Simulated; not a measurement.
Two structures of CH8BNO, singlet, reached by relaxing down either side of one saddle point (PBE0-D4/def2-TZVP). Energies are electronic, without zero-point energy. Basis: def2-TZVPP and def2-QZVPP; cores frozen in the correlated methods. Extrapolation: Hartree–Fock as exp(−7.88 √X), correlation as X^−2.97. First:

| atom | x (Å) | y (Å) | z (Å) |
| --- | --- | --- | --- |
| B1 | -0.3681 | -0.0108 | 0.9006 |
| O2 | 0.6566 | 0.8377 | 0.3874 |
| C3 | 0.4446 | 1.4332 | -0.8553 |
| H4 | -0.2540 | -0.2106 | 2.0927 |
| H5 | -1.5046 | 0.2475 | 0.5353 |
| H6 | 0.8590 | -1.8233 | 0.4659 |
| N7 | -0.0896 | -1.5386 | 0.2419 |
| H8 | -0.5276 | 1.9414 | -0.9038 |
| H9 | 1.2326 | 2.1694 | -1.0372 |
| H10 | 0.4792 | 0.7100 | -1.6892 |
| H11 | -0.7356 | -2.2182 | 0.6299 |
| H12 | -0.1924 | -1.5379 | -0.7679 |

Second:

```
12
angstrom
B -1.4234 -1.2004 0.8688
O 1.1990 0.9689 0.2257
C 0.8496 1.4931 -1.0399
H -2.3202 -1.9681 1.0688
H -1.5845 -0.0142 0.9850
H 0.5011 1.1942 0.8474
N -0.1779 -1.6669 0.4972
H 1.6451 1.2156 -1.7319
H -0.0946 1.0775 -1.4099
H 0.7753 2.5860 -1.0219
H 0.0315 -2.6442 0.3851
H 0.5990 -1.0417 0.3257
```

Q: Which bonds change from the first to the second?

A: CH₅BO ([BH2][O][CH3]) + NH₃ → BNH₄ ([BH2][NH2]) + CH₄O ([CH3][OH]); bonds formed: O2–H6; dative contacts that become bonds: B1–N7; bonds broken: B1–O2, H6–N7.

Q: Give the saddle point's structure and its height above each. (Judge from chemistry; the value comes from the calculation.)

A: Computed: 23.46 kcal/mol above the first and 15.53 kcal/mol above the second (CCSD(T) at an estimated basis limit (MP2 extrapolated from triple and quadruple zeta, plus CCSD(T) − MP2 in triple zeta)).
```
12
angstrom
B -0.6904 -0.2518 0.7482
O 0.6433 0.4866 0.2638
C 0.5595 1.4247 -0.7889
H -0.8160 -0.1097 1.9357
H -1.6151 0.0959 0.0541
H 0.7774 -0.6465 -0.0059
N -0.0880 -1.6313 0.3217
H 0.0563 2.3233 -0.4281
H 1.5686 1.6868 -1.1122
H -0.0078 1.0261 -1.6369
H 0.1761 -2.2676 1.0597
H -0.5637 -2.1364 -0.4110
```

T1 diagnostic: at most 0.012.

Labels in which every atom is bracketed show which atoms are joined, not bond orders.

For scale, one of the runs: CCSD(T)/def2-TZVPP, 236 basis functions, launched by `dft run in.yaml --threads 4 --pin off --events-out ev --progress --plain --max-ram 9574MiB`. Time: 83 s of wall clock on 4 CPU threads of an Arm Neoverse V1; the host was shared. Peak host memory: 4.6 GiB.
